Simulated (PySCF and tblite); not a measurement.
Values are calculated unless marked as measured or tabulated.
C₅H₁₀O₂S, numbered as in [CH3:1][S:2](=[O:3])(=[O:4])[CH2:5][CH:6]1[CH2:7][CH2:8]1.

First level. Conformers came from 150 starts (ETKDG and KDG, MMFF94s, GFN2-xTB); geometries are GFN2-xTB. Weights use PBE0-D3(BJ)/pcSseg-1 energies plus GFN2-xTB zero-point and thermal terms (modes under about 100 cm⁻¹ blended into free rotors). Symmetry numbers and mirror images are counted. Conformers within 2.5 kcal/mol (GFN2-xTB free energy) were kept, 4 at most. GIAO shieldings: PBE0/pcSseg-1. Shifts are against TMS (¹H), TMS (¹³C) at the same level; of two unlike H on one atom, a is the less shielded. (PySCF 2.14, tblite 0.8.)

It gives, at 298.15 K, with 3 conformers (largest weight 56 %): ¹H: 2.60 (H1, 3H), 2.54 (H5, 2H), 1.28 (H6, 1H), 0.72 (H7a/H8a, 2H), 0.33 (H7b/H8b, 2H) ppm. ¹³C: 66.9 (C5), 46.3 (C1), 7.3 (C7/C8), 6.9 (C6) ppm.

Second level: GFN2-xTB geometries, energies OLYP-D3(BJ)/pcSseg-1 (IEF-PCM, acetonitrile), shieldings OLYP/pcSseg-1 (IEF-PCM, acetonitrile), on up to 4 of the same conformers.

(1) How do the averaged shifts change?

Shifts are unscaled: against experiment ¹³C can be off by 15 ppm or more and ¹H by 0.8 ppm.

Answers

(1) 
| signal | first | second | change (ppm) |
| --- | --- | --- | --- |
| H1 | 2.60 | 2.87 | 0.27 |
| H5 | 2.54 | 2.98 | 0.44 |
| H6 | 1.28 | 1.27 | -0.01 |
| H7a/H8a | 0.72 | 0.74 | 0.03 |
| H7b/H8b | 0.33 | 0.46 | 0.13 |
| C1 | 46.3 | 47.1 | 0.8 |
| C5 | 66.9 | 67.9 | 1.0 |
| C6 | 6.9 | 9.3 | 2.4 |
| C7/C8 | 7.3 | 8.4 | 1.2 |

The largest weight becomes 49 %.


Conformer gaps in pcSseg-1 on xTB geometries can be 2 kcal/mol off for S=O, P=O and other polar bonds.

Time and hardware: of two timed runs behind this (inputs of 18 atoms), the shorter took 58 s of wall time and the longer 71 s, on one thread of Arm Neoverse V2. The hosts were shared with other jobs, which can slow a run.
